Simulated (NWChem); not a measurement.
```json
[
 {"": "A", "SMILES": "[SiH3][O][Zn][Cl]", "formula": "ZnSiH3OCl", "geometry optimised at": "PBE0/def2-SVP"},
 {"": "B", "SMILES": "[SiH3]O[Te]Cl", "formula": "SiH3TeOCl", "geometry optimised at": "PBE0/def2-SVP"},
 {"": "C", "SMILES": "[SiH3][O][Be][Cl]", "formula": "BeSiH3OCl", "geometry optimised at": "PBE0/def2-SVP"},
 {"": "D", "SMILES": "[Cd]([O][SiH3])[Cl]", "formula": "CdSiH3OCl", "geometry optimised at": "PBE0/def2-SVP"}
]
```

Task: Rank by static isotropic polarisability, lowest first, as NWChem gives it at CAM-B3LYP/def2-SVPD; def2 core potentials past Kr. Flexible species stand in one conformer each, which need not be the lowest.

Result: C (57.1 bohr³), A (65.0 bohr³), D (72.3 bohr³), B (84.2 bohr³)
